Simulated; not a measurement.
Starting geometry of a relaxation: C2H9ClSi2 (intended: SMILES C[C@@H]([SiH3])[SiH2]Cl), all coordinates scaled by 0.85.

```xyz
14

C     -0.2332     1.2991     0.0916
C      0.0890     0.0812     0.4041
Si    -1.1720    -0.8828     0.2715
Si     1.2542    -0.4582    -0.5402
Cl     2.7244     0.5178    -0.3067
H      0.5119     1.8695     0.1955
H     -0.5340     1.3489    -0.8027
H     -0.9187     1.6096     0.6621
H      0.3911     0.0573     1.2978
H     -0.8453    -2.0450     0.5953
H     -2.0825    -0.4824     1.0281
H     -1.5803    -0.8775    -0.9099
H      0.8909    -0.3888    -1.7343
H      1.5045    -1.6486    -0.2524
```
Charge 0, spin multiplicity 1.

Problem. What does the optimisation end at, by PBE0/def2-TZVP, restricted as run?

Solution. After 13 energy evaluations the energy has fallen by 10.82 eV and the intended bonds are there. Against the start: No longer counted as bonds: Si3–Si4 (2.59 → 3.09 Å). The end point (C1): minimum.

Final geometry:
Bond lengths (Å): C1–C2 1.536, C1–H6 1.093, C1–H7 1.094, C1–H8 1.093, C2–Si3 1.884, C2–Si4 1.864, C2–H9 1.099, Si3–H10 1.488, Si3–H11 1.488, Si3–H12 1.488, Si4–Cl5 2.065, Si4–H13 1.484, Si4–H14 1.483; angles (°): C2–C1–H6 111.5, C2–C1–H7 111.3, C2–C1–H8 111.4, H6–C1–H7 107.4, H6–C1–H8 107.6, H7–C1–H8 107.3, C1–C2–Si3 111.2, C1–C2–Si4 112.6, C1–C2–H9 109.9, Si3–C2–Si4 111.2, Si3–C2–H9 105.7, Si4–C2–H9 105.8, C2–Si3–H10 111.1, C2–Si3–H11 109.4, C2–Si3–H12 110.2, H10–Si3–H11 109.0, H10–Si3–H12 108.7, H11–Si3–H12 108.4, C2–Si4–Cl5 110.2, C2–Si4–H13 111.0, C2–Si4–H14 111.4, Cl5–Si4–H13 106.9, Cl5–Si4–H14 107.1, H13–Si4–H14 110.1.

Bonds are judged by distance (1.2 times the sum of covalent radii, 1.32 for bridging hydrogen, 1.5 where pieces are held stiffly; atoms across a flat four-ring of two O, N, S or halogen bridges, and doubly bridged s-block atoms, are not joined).
